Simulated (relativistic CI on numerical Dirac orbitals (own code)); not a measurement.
Line list: Electric-dipole lines, Mc⁶⁷⁺

These numbers are calculated, not measured: Dirac-Coulomb-Breit CI, KLI orbitals optimised for each configuration, QED by a radiative potential, unscaled Slater integrals (own radial code, finite nucleus).

Configurations in the expansion (outside the closed core [Ar] 3d10): 4s2 4p6 4d10 4f2, 4s2 4p6 4d9 4f3, 4s2 4p6 4d10 4f 5s, 4s2 4p5 4d10 4f3, 4s2 4p6 4d10 5s2, 4s2 4p6 4d10 4f 5p, 4s2 4p6 4d9 4f2 5s, 4s 4p6 4d10 4f3, 4s2 4p6 4d10 5s 5p, 4s2 4p6 4d10 4f 5d, 4s2 4p6 4d9 4f 5s2, 4s2 4p6 4d9 4f2 5p, 4s2 4p6 4d10 5s 5d, 4s2 4p6 4d10 5p2, 4s2 4p6 4d10 4f 5f, 4s2 4p6 4d9 4f 5s 5p. Levels of other configurations are missing.

```tsv
λ vac (nm)	Lower	Upper	A (s⁻¹)	gf	Branching (%)
2.3381	4s2 4p6 4d10 4f2 3F_2 [2]	4s2 4p6 4d9 4f3 3D°_1 [154]	7.21e+11	1.77e-01	18.3
2.3857	4s2 4p6 4d10 4f2 3H_4 [1]	4s2 4p6 4d9 4f3 3G°_3 [113]	1.03e+12	6.15e-01	24.3
2.4045	4s2 4p6 4d10 4f2 1G_4 [5]	4s2 4p6 4d9 4f3 3F°_3 [200]	3.05e+11	1.85e-01	8.1
2.4077	4s2 4p6 4d10 4f2 3F_3 [6]	4s2 4p6 4d9 4f3 3F°_3 [200]	1.76e+12	1.07e+00	47.0
2.4095	4s2 4p6 4d10 4f2 3H_4 [1]	4s2 4p6 4d9 4f3 3G°_5 [103]	2.93e+11	2.80e-01	98.7
2.4118	4s2 4p6 4d10 4f2 3H_5 [4]	4s2 4p6 4d9 4f3 3I°_6 [197]	6.82e+11	7.73e-01	21.7
2.4126	4s2 4p6 4d10 4f2 3H_4 [1]	4s2 4p6 4d9 4f3 3I°_5 [102]	4.67e+12	4.49e+00	100.0
2.4151	4s2 4p6 4d10 4f2 3H_5 [4]	4s2 4p6 4d9 4f3 3G°_4 [194]	2.25e+11	1.77e-01	6.2
2.4190	4s2 4p6 4d10 4f2 3F_2 [2]	4s2 4p6 4d9 4f3 3G°_3 [113]	3.21e+12	1.97e+00	75.7
2.4230	4s2 4p6 4d10 4f2 3P_0 [3]	4s2 4p6 4d9 4f3 3D°_1 [154]	3.20e+12	8.45e-01	81.4
2.4280	4s2 4p6 4d10 4f2 1G_4 [5]	4s2 4p6 4d9 4f3 3H°_5 [196]	2.47e+11	2.40e-01	62.5
2.4298	4s2 4p6 4d10 4f2 3H_5 [4]	4s2 4p6 4d9 4f3 3H°_5 [190]	2.00e+12	1.94e+00	58.0
2.4303	4s2 4p6 4d10 4f2 3F_2 [2]	4s2 4p6 4d9 4f3 3F°_2 [110]	3.33e+12	1.48e+00	100.0
2.4312	4s2 4p6 4d10 4f2 1G_4 [5]	4s2 4p6 4d9 4f3 3G°_4 [194]	2.03e+12	1.62e+00	55.6
2.4345	4s2 4p6 4d10 4f2 3F_3 [6]	4s2 4p6 4d9 4f3 3G°_4 [194]	1.40e+12	1.12e+00	38.2
2.4396	4s2 4p6 4d10 4f2 3H_5 [4]	4s2 4p6 4d9 4f3 1G°_4 [188]	1.79e+12	1.44e+00	83.3
2.4435	4s2 4p6 4d10 4f2 3H_5 [4]	4s2 4p6 4d9 4f3 3F°_4 [186]	4.35e+11	3.51e-01	62.0
2.4461	4s2 4p6 4d10 4f2 1G_4 [5]	4s2 4p6 4d9 4f3 3H°_5 [190]	1.38e+12	1.36e+00	40.1
2.4491	4s2 4p6 4d10 4f2 3P_2 [8]	4s2 4p6 4d9 4f3 3F°_3 [200]	1.67e+12	1.05e+00	44.4
2.4521	4s2 4p6 4d10 4f2 1G_4 [5]	4s2 4p6 4d9 4f3 3D°_3 [189]	1.75e+12	1.11e+00	65.2
2.4554	4s2 4p6 4d10 4f2 3F_3 [6]	4s2 4p6 4d9 4f3 3D°_3 [189]	8.73e+11	5.52e-01	32.4
2.4560	4s2 4p6 4d10 4f2 1G_4 [5]	4s2 4p6 4d9 4f3 1G°_4 [188]	2.69e+11	2.19e-01	12.5
2.4600	4s2 4p6 4d10 4f2 1G_4 [5]	4s2 4p6 4d9 4f3 3F°_4 [186]	2.31e+11	1.88e-01	32.9
2.4648	4s2 4p6 4d10 4f2 3H_4 [1]	4s2 4p6 4d9 4f3 3G°_3 [95]	1.76e+12	1.12e+00	75.8
2.4682	4s2 4p6 4d10 4f2 3F_3 [6]	4s2 4p6 4d9 4f3 5F°_2 [185]	2.21e+12	1.01e+00	90.8
2.4697	4s2 4p6 4d10 4f2 3H_4 [1]	4s2 4p6 4d9 4f3 3H°_4 [94]	2.66e+12	2.19e+00	99.9
2.4711	4s2 4p6 4d10 4f2 1I_6 [7]	4s2 4p6 4d9 4f3 3I°_6 [197]	2.46e+12	2.93e+00	78.3
2.4736	4s2 4p6 4d10 4f2 1G_4 [5]	4s2 4p6 4d9 4f3 3F°_3 [183]	5.93e+11	3.81e-01	34.8
2.4745	4s2 4p6 4d10 4f2 3P_2 [8]	4s2 4p6 4d9 4f3 3D°_2 [195]	9.18e+11	4.21e-01	48.1
2.4770	4s2 4p6 4d10 4f2 3F_3 [6]	4s2 4p6 4d9 4f3 3F°_3 [183]	5.17e+11	3.33e-01	30.3
2.4777	4s2 4p6 4d10 4f2 3P_2 [8]	4s2 4p6 4d9 4f3 5P°_1 [193]	1.77e+12	4.90e-01	73.6
2.4825	4s2 4p6 4d10 4f2 3H_5 [4]	4s2 4p6 4d9 4f3 1I°_6 [178]	1.02e+12	1.23e+00	96.7
2.4844	4s2 4p6 4d10 4f2 3F_2 [2]	4s2 4p6 4d9 4f3 3D°_1 [98]	2.00e+12	5.56e-01	94.9
2.4859	4s2 4p6 4d10 4f2 3H_5 [4]	4s2 4p6 4d9 4f3 3F°_4 [177]	3.33e+11	2.78e-01	31.9
2.4881	4s2 4p6 4d10 4f2 1I_6 [7]	4s2 4p6 4d9 4f3 1K°_7 [192]	2.36e+12	3.28e+00	100.0
2.5003	4s2 4p6 4d10 4f2 3F_2 [2]	4s2 4p6 4d9 4f3 3G°_3 [95]	5.60e+11	3.68e-01	24.2
2.5011	4s2 4p6 4d10 4f2 3P_1 [9]	4s2 4p6 4d9 4f3 3D°_2 [195]	9.27e+11	4.35e-01	48.6
2.5045	4s2 4p6 4d10 4f2 3H_5 [4]	4s2 4p6 4d9 4f3 3I°_6 [171]	6.36e+11	7.78e-01	90.0
2.5064	4s2 4p6 4d10 4f2 3F_3 [6]	4s2 4p6 4d9 4f3 3F°_4 [177]	5.42e+11	4.60e-01	51.9
2.5104	4s2 4p6 4d10 4f2 3H_5 [4]	4s2 4p6 4d9 4f3 3G°_5 [168]	5.64e+11	5.87e-01	47.9
2.5208	4s2 4p6 4d10 4f2 3P_2 [8]	4s2 4p6 4d9 4f3 3F°_3 [183]	5.80e+11	3.87e-01	34.0
2.5278	4s2 4p6 4d10 4f2 1G_4 [5]	4s2 4p6 4d9 4f3 3G°_5 [168]	6.10e+11	6.43e-01	51.7
2.5555	4s2 4p6 4d10 4f2 3H_5 [4]	4s2 4p6 4d9 4f3 3H°_6 [152]	1.51e+11	1.92e-01	90.9
2.5687	4s2 4p6 4d10 4f2 1G_4 [5]	4s2 4p6 4d9 4f3 1H°_5 [156]	2.52e+11	2.74e-01	72.0
2.6294	4s2 4p6 4d10 4f2 1I_6 [7]	4s2 4p6 4d9 4f3 3I°_7 [147]	1.65e+11	2.56e-01	99.9
```

Terms are leading LS components. Brackets give the number of a level in order of energy, since labels repeat. The list gives strong lines, with weight on those to low levels, without lines whose two gauges differ by over a factor of 2.5, among the lowest 200 of 1885 levels, so that lines to higher ones, which can be the strongest, are missing. Levels whose partners in the same complex of configurations lie outside the list can be far off, and so can their lines. Rates are taken at the computed energies, electric ones in the length gauge.

At this charge energies of transitions that change n are usually good to better than 1 %, and those within a shell (Δn = 0) to a few per cent.

LS names give the leading component of a level, which can be under half, so a name can repeat, a term be missing and a line seem to break the LS rules.

Cost: the run behind this took 1.3 s of wall time on one thread (processor not recorded).
